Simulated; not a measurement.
## Nudged elastic band run: CH5ClFGa

input.yaml

```yaml
crystal:
  periodic: [false, false, false]
  atoms:
    - { symbol: Ga, position_ang: [0.028968, -0.025704, -0.053004] }
    - { symbol: Cl, position_ang: [-0.170501, 0.172968, 2.220187] }
    - { symbol: H, position_ang: [1.514521, 0.22288, -0.489437] }
    - { symbol: C, position_ang: [-1.723102, 0.014834, -0.930975] }
    - { symbol: H, position_ang: [-2.360198, -0.800524, -0.535791] }
    - { symbol: H, position_ang: [-2.217793, 0.982057, -0.710866] }
    - { symbol: H, position_ang: [-1.630817, -0.097026, -2.028706] }
    - { symbol: F, position_ang: [0.173167, -2.112189, 0.671601] }
    - { symbol: H, position_ang: [0.070057, -1.668795, 1.545993] }
basis:
  gaussian: { orbitals: def2-SVP }
hamiltonian:
  xc: pbe
  dispersion: d4
neb:
  order_check: false
  images: 7
  f_tol: 0.05
  max_iterations: 60
  final_atoms:
    - { symbol: Ga, position_ang: [0.00946993, 0.00218619, -0.01279438] }
    - { symbol: Cl, position_ang: [-0.21507527, 0.04582649, 2.26544789] }
    - { symbol: H, position_ang: [1.47757607, 0.36135836, -0.42818852] }
    - { symbol: C, position_ang: [-1.72893586, 0.02227352, -0.9171842] }
    - { symbol: H, position_ang: [-2.46053494, -0.57988888, -0.34494436] }
    - { symbol: H, position_ang: [-2.10323103, 1.06463703, -0.97444359] }
    - { symbol: H, position_ang: [-1.64816151, -0.37599096, -1.947845] }
    - { symbol: F, position_ang: [0.24198352, -2.11732016, 0.5750582] }
    - { symbol: H, position_ang: [0.1112111, -1.73458058, 1.47389596] }
  initial_path:
    images:
      - { positions_ang: [[0.028968, -0.025704, -0.053004], [-0.170501, 0.172968, 2.220187], [1.514521, 0.22288, -0.489437], [-1.723102, 0.014834, -0.930975], [-2.360198, -0.800524, -0.535791], [-2.217793, 0.982057, -0.710866], [-1.630817, -0.097026, -2.028706], [0.173167, -2.112189, 0.671601], [0.070057, -1.668795, 1.545993]] }
      - { positions_ang: [[0.0216223, -0.0191859, -0.03869243], [-0.12872457, 0.12378233, 2.31367226], [1.47591248, 0.16942371, -0.56186417], [-1.72081988, 0.01309308, -0.94515711], [-2.33849593, -0.83171531, -0.59380227], [-2.24317462, 0.95756189, -0.70185414], [-1.60088045, -0.05551085, -2.04084146], [0.1509725, -2.05950233, 0.65801047], [0.06789017, -1.60944562, 1.59953086]] }
      - { positions_ang: [[0.01427659, -0.0126678, -0.02438086], [-0.08694814, 0.07459666, 2.40715752], [1.43730397, 0.11596743, -0.63429135], [-1.71853777, 0.01135217, -0.95933922], [-2.31679385, -0.86290662, -0.65181354], [-2.26855625, 0.93306679, -0.69284228], [-1.5709439, -0.01399571, -2.05297693], [0.128778, -2.00681566, 0.64441994], [0.06572335, -1.55009625, 1.65306871]] }
      - { positions_ang: [[0.00693089, -0.0061497, -0.01006929], [-0.04517171, 0.02541099, 2.50064278], [1.39869545, 0.06251114, -0.70671852], [-1.71625565, 0.00961125, -0.97352133], [-2.29509178, -0.89409793, -0.70982481], [-2.29393787, 0.90857168, -0.68383042], [-1.54100735, 0.02751944, -2.06511239], [0.1065835, -1.95412899, 0.63082941], [0.06355652, -1.49074687, 1.70660657]] }
      - { positions_ang: [[-0.00041481, 0.0003684, 0.00424228], [-0.00339528, -0.02377468, 2.59412803], [1.36008693, 0.00905485, -0.77914569], [-1.71397354, 0.00787033, -0.98770344], [-2.2733897, -0.92528925, -0.76783609], [-2.31931949, 0.88407658, -0.67481856], [-1.5110708, 0.06903459, -2.07724785], [0.08438899, -1.90144232, 0.61723889], [0.06138969, -1.4313975, 1.76014443]] }
      - { positions_ang: [[0.00205637, 0.00082285, -1.689e-05], [-0.05631528, -0.00637439, 2.511958], [1.38945922, 0.09713073, -0.6914064], [-1.71771412, 0.01147113, -0.97007363], [-2.32017601, -0.83893915, -0.66211315], [-2.26529738, 0.92921669, -0.74972481], [-1.54534348, -0.0422218, -2.04489714], [0.12378763, -1.95541178, 0.60669371], [0.07384504, -1.50719327, 1.68858231]] }
      - { positions_ang: [[0.00452756, 0.00127729, -0.00427605], [-0.10923527, 0.0110259, 2.42978796], [1.4188315, 0.18520661, -0.6036671], [-1.7214547, 0.01507193, -0.95244382], [-2.36696232, -0.75258906, -0.55639022], [-2.21127526, 0.9743568, -0.82463107], [-1.57961615, -0.15347819, -2.01254643], [0.16318626, -2.00938124, 0.59614854], [0.0863004, -1.58298904, 1.6170202]] }
      - { positions_ang: [[0.00699874, 0.00173174, -0.00853521], [-0.16215527, 0.0284262, 2.34761793], [1.44820379, 0.27328249, -0.51592781], [-1.72519528, 0.01867272, -0.93481401], [-2.41374863, -0.66623897, -0.45066729], [-2.15725315, 1.01949691, -0.89953733], [-1.61388883, -0.26473458, -1.98019572], [0.20258489, -2.0633507, 0.58560337], [0.09875575, -1.65878481, 1.54545808]] }
      - { positions_ang: [[0.00946993, 0.00218619, -0.01279438], [-0.21507527, 0.04582649, 2.26544789], [1.47757607, 0.36135836, -0.42818852], [-1.72893586, 0.02227352, -0.9171842], [-2.46053494, -0.57988888, -0.34494436], [-2.10323103, 1.06463703, -0.97444359], [-1.64816151, -0.37599096, -1.947845], [0.24198352, -2.11732016, 0.5750582], [0.1112111, -1.73458058, 1.47389596]] }
```

Command:

```bash
$ dft run input.yaml --threads 2 --pin off --max-ram 3072MiB --backend cpu --events-out ev --progress --plain --runs-dir out
```

Output, in part (warnings, iteration lines, the closing report on the highest movable image, with atoms numbered from 0):

```
NEB end point (image 0): max|allowed force component| = 2.751e-2 eV/Å (the criterion of neb.relax_end_points is 1.000e-2)
NEB end point (image 8): max|allowed force component| = 1.112e-2 eV/Å (the criterion of neb.relax_end_points is 1.000e-2)
NEB iter   1: max|band force component| = 1.715e0 eV/Å  barrier→ = 0.6741 eV  barrier← = 0.6763 eV  Δτ_max = 0.1916 Å  (244 SCF iters)
NEB iter   2: max|band force component| = 8.467e-1 eV/Å  barrier→ = 0.3166 eV  barrier← = 0.3187 eV  Δτ_max = 0.1657 Å  (197 SCF iters)
NEB iter   3: max|band force component| = 4.866e-1 eV/Å  barrier→ = 0.1854 eV  barrier← = 0.1876 eV  CI = image 4  Δτ_max = 0.1950 Å  (193 SCF iters)
NEB iter   4: max|band force component| = 9.858e-1 eV/Å  barrier→ = 0.1714 eV  barrier← = 0.1735 eV  CI = image 4  Δτ_max = 0.0976 Å  (204 SCF iters)
NEB iter   5: max|band force component| = 3.713e-1 eV/Å  barrier→ = 0.1286 eV  barrier← = 0.1307 eV  CI = image 4  Δτ_max = 0.1511 Å  (193 SCF iters)
NEB iter   6: max|band force component| = 2.048e0 eV/Å  barrier→ = 0.0842 eV  barrier← = 0.0864 eV  CI = image 3  Δτ_max = 0.0759 Å  (197 SCF iters)
NEB iter   7: max|band force component| = 1.634e0 eV/Å  barrier→ = 0.0571 eV  barrier← = 0.0592 eV  CI = image 3  Δτ_max = 0.1532 Å  (194 SCF iters)
NEB iter   8: max|band force component| = 9.508e-1 eV/Å  barrier→ = 0.0350 eV  barrier← = 0.0371 eV  CI = image 3  Δτ_max = 0.0953 Å  (188 SCF iters)
NEB iter   9: max|band force component| = 3.764e-1 eV/Å  barrier→ = 0.0141 eV  barrier← = 0.0162 eV  CI = image 3  Δτ_max = 0.1245 Å  (190 SCF iters)
NEB iter  10: max|band force component| = 2.558e-1 eV/Å  barrier→ = 0.0296 eV  barrier← = 0.0317 eV  CI = image 5  Δτ_max = 0.1215 Å  (188 SCF iters)
NEB iter  11: max|band force component| = 1.948e-1 eV/Å  barrier→ = 0.0106 eV  barrier← = 0.0128 eV  CI = image 4  Δτ_max = 0.1033 Å  (187 SCF iters)
NEB iter  12: max|band force component| = 1.990e-1 eV/Å  barrier→ = 0.0086 eV  barrier← = 0.0107 eV  CI = image 5  Δτ_max = 0.0519 Å  (193 SCF iters)
NEB iter  13: max|band force component| = 2.898e-1 eV/Å  barrier→ = 0.0020 eV  barrier← = 0.0042 eV  CI = image 7  Δτ_max = 0.1038 Å  (189 SCF iters)
NEB iter  14: max|band force component| = 1.006e-1 eV/Å  barrier→ = -0.0000 eV  barrier← = 0.0021 eV  CI = image 5  Δτ_max = 0.0831 Å  (186 SCF iters)
NEB iter  15: max|band force component| = 7.518e-2 eV/Å  barrier→ = -0.0007 eV  barrier← = 0.0015 eV  CI = image 1  Δτ_max = 0.1027 Å  (183 SCF iters)
NEB iter  16: max|band force component| = 3.378e-1 eV/Å  barrier→ = 0.0349 eV  barrier← = 0.0371 eV  CI = image 4  Δτ_max = 0.0511 Å  (188 SCF iters)
NEB iter  17: max|band force component| = 2.498e-1 eV/Å  barrier→ = 0.0237 eV  barrier← = 0.0258 eV  CI = image 4  Δτ_max = 0.0948 Å  (187 SCF iters)
NEB iter  18: max|band force component| = 1.578e-1 eV/Å  barrier→ = 0.0133 eV  barrier← = 0.0155 eV  CI = image 4  Δτ_max = 0.0965 Å  (190 SCF iters)
NEB iter  19: max|band force component| = 2.356e-1 eV/Å  barrier→ = 0.0071 eV  barrier← = 0.0093 eV  CI = image 4  Δτ_max = 0.0479 Å  (191 SCF iters)
NEB iter  20: max|band force component| = 2.012e-1 eV/Å  barrier→ = -0.0009 eV  barrier← = 0.0013 eV  CI = image 1  Δτ_max = 0.0968 Å  (185 SCF iters)
NEB iter  21: max|band force component| = 5.206e-2 eV/Å  barrier→ = -0.0006 eV  barrier← = 0.0016 eV  CI = image 1  Δτ_max = 0.0287 Å  (190 SCF iters)
NEB iter  22: max|band force component| = 3.250e-2 eV/Å  barrier→ = -0.0004 eV  barrier← = 0.0018 eV  CI = image 1  Δτ_max = 0.0000 Å  (387 SCF iters)
Total energy: -68707.20714366 eV, -2524.9432911119 hartree
Atom 0 at     0.029202    -0.026460    -0.049965 Å, force    -0.002664    -0.005007     0.007688 eV/Å
Atom 1 at    -0.176841     0.164034     2.223255 Å, force     0.000319    -0.000318    -0.001860 eV/Å
Atom 2 at     1.510451     0.236292    -0.491083 Å, force    -0.000165    -0.001058     0.002099 eV/Å
Atom 3 at    -1.721495     0.015149    -0.931002 Å, force     0.000968    -0.000789    -0.000428 eV/Å
Atom 4 at    -2.364342    -0.787085    -0.519090 Å, force    -0.000691     0.005148     0.003216 eV/Å
Atom 5 at    -2.208284     0.989765    -0.725848 Å, force    -0.002281    -0.000209    -0.003355 eV/Å
Atom 6 at    -1.631685    -0.115438    -2.026889 Å, force     0.000165    -0.001024    -0.001479 eV/Å
Atom 7 at     0.178187    -2.114643     0.667532 Å, force     0.003384    -0.002404    -0.007569 eV/Å
Atom 8 at     0.069109    -1.673114     1.542092 Å, force     0.000964     0.005661     0.001689 eV/Å
Dipole moment:    -0.132785    -0.047605    -0.280634 e Å
```

The run converged. The highest image is an end point: on this band no image between the ends rises above it.

Final band:

| image | path coordinate (Å) | energy (kJ/mol) |
| --- | --- | --- |
| 0 | 0.00 | 0.0 |
| 1 | 0.04 | 0.0 |
| 2 | 0.12 | -0.1 |
| 3 | 0.20 | -0.1 |
| 4 | 0.28 | -0.1 |
| 5 | 0.36 | -0.2 |
| 6 | 0.44 | -0.2 |
| 7 | 0.52 | -0.2 |
| 8 | 0.60 | -0.2 |

Time of the run: 4.5 min on 2 threads of Arm Neoverse V1, on a shared host, peak memory 0.15 GiB.
